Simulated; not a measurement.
Re LV, configuration [Ar] 3d3.

Method: Dirac Kohn-Sham, AM05, spin-unpolarised, spherical densities, point nucleus; open shells fill j = l - 1/2 first; computed with a radial shooting solver on a logarithmic mesh with Libxc functionals.

Energy parts (eV):
total: -379408.04
kinetic: 437698.66
electron-nucleus: -862717.15
Hartree: 50801.20
exchange-correlation: -5190.75

Orbitals (lengths in bohr, moments of r in powers of bohr; r(90%) holds 90 % of the orbital's charge):
orbital  occ.  eigenvalue (eV)  r(90%)  small-component weight
1s1/2       2        -75166.14  0.0329                8.02e-02
2s1/2       2        -15961.02   0.117                1.84e-02
2p1/2       2        -15456.48   0.103                1.84e-02
2p3/2       4        -14001.07   0.113                1.67e-02
3s1/2       2        -6030.796   0.273                6.81e-03
3p1/2       2        -5830.110   0.263                6.74e-03
3p3/2       4        -5468.384   0.280                6.27e-03
3d3/2       3        -5171.804   0.249                6.09e-03
3d5/2       0        -5088.855   0.253                5.96e-03
4s1/2       0        -3108.148   0.504                3.36e-03
4p1/2       0        -3021.412   0.499                3.31e-03
4p3/2       0        -2886.365   0.522                3.14e-03

The highest occupied level is 3d3/2 at -5171.8 eV. For comparison, the ionisation energy in NIST's Atomic Spectra Database is 5236 eV (theoretical). In exact Kohn-Sham theory the highest level is minus the ionisation energy, but local and semilocal functionals leave it too shallow, through self-interaction and a potential that decays too fast; potentials with the right tail come closer.

Beside tabulated values, note that spin-unpolarised runs miss the spin-polarisation part of the exchange energy of open shells.

Timing: the run behind this took 0.14 s on one thread (processor not recorded).
